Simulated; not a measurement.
Breaking the Ge1–H2 bond in GeH2 (SMILES [GeH2]) (multiplicity 1 held, fragments rigid). Energies count from the point at 1.599 Å.
Geometry at that point (charge 0, multiplicity 1):
```xyz
3

Ge     0.00662    -0.00051     0.06581
H     -0.12324    -1.12903    -1.06003
H     -0.08864     1.14542    -1.04582
```

Restricted levels (R-, RO-) in cc, def2 and unpolarised 6-31G sets keep to the state of the molecule at rest. U- levels take the lowest unrestricted solution at each point, which mixes spins at long bonds. Active spaces are followed from a long bond inwards. Full CI gives the lowest state of the spin. Levels need not reach the same state.

Correlated levels freeze the cores. Filled d and f shells under p-block atoms count as core.

Run with an electronic-structure code. Each number belongs to the level named beside it.

| level | energy at R = 5.118 Å (kJ/mol) |
|---|---|
| R-HF/cc-pVDZ | 609.6 |
| R-SCS-MP2/cc-pVDZ | … |
| U-SCS-MP2/cc-pVDZ | … |
| U-CCSD/cc-pVDZ | 286.5 |
| U-CCSD(T)/cc-pVDZ | 288.1 |
| R-CCSDT/cc-pVDZ | 289.6 |
| R-CCSDT(Q)/cc-pVDZ | 288.5 |
| FIC-MRCISD on CASSCF(2,2)/cc-pVDZ | 286.7 |
| FCI/cc-pVDZ | 289.1 |

What belongs in the gaps?


- R-SCS-MP2/cc-pVDZ, energy at R = 5.118 Å (kJ/mol): 368.5
- U-SCS-MP2/cc-pVDZ, energy at R = 5.118 Å (kJ/mol): 272.1

Doubts at one or more of the structures used: a restricted determinant that unrestricted orbitals would lower (R-HF/cc-pVDZ, R-SCS-MP2/cc-pVDZ, R-CCSDT/cc-pVDZ, R-CCSDT(Q)/cc-pVDZ); a spin-contaminated determinant (U-SCS-MP2/cc-pVDZ, U-CCSD/cc-pVDZ, U-CCSD(T)/cc-pVDZ); T1 above 0.05 (U-CCSD/cc-pVDZ, U-CCSD(T)/cc-pVDZ, R-CCSDT/cc-pVDZ, R-CCSDT(Q)/cc-pVDZ); other coupled-cluster roots lie near (R-CCSDT/cc-pVDZ, R-CCSDT(Q)/cc-pVDZ).
